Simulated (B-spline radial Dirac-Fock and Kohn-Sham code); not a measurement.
## X-ray form factors of radon in several charge states

These are calculated numbers from an atomic code on a B-spline grid; the model is Dirac-Fock orbitals of the configuration average with a finite nucleus.

Configurations: Rn²⁶⁺ [Kr] 4d10 4f14; Rn³⁰⁺ [Kr] 4d10 4f10; Rn³¹⁺ [Kr] 4d10 4f9; Rn³⁴⁺ [Kr] 4d10 4f6; Rn³⁶⁺ [Kr] 4d10 4f4; Rn³⁸⁺ [Kr] 4d10 4f2. The first column is f₀ of Rn²⁶⁺, the others are differences from it.

```
s (Å⁻¹)   Rn²⁶⁺  Δ Rn³⁰⁺  Δ Rn³¹⁺  Δ Rn³⁴⁺  Δ Rn³⁶⁺  Δ Rn³⁸⁺
      0  60.000   -4.000   -5.000   -8.000  -10.000  -12.000
    0.1  59.563   -3.926   -4.909   -7.863   -9.836  -11.810
    0.2  58.279   -3.710   -4.645   -7.466   -9.358  -11.258
    0.3  56.232   -3.374   -4.234   -6.845   -8.610  -10.391
    0.4  53.547   -2.951   -3.714   -6.055   -7.654   -9.281
    0.5  50.380   -2.476   -3.129   -5.160   -6.568   -8.014
    0.7  43.275   -1.520   -1.945   -3.320   -4.313   -5.362
    0.9  36.164   -0.735   -0.963   -1.750   -2.357   -3.027
    1.1  29.927   -0.218   -0.307   -0.657   -0.962   -1.325
    1.4  22.974   +0.114   +0.128   +0.131   +0.093   +0.020
```
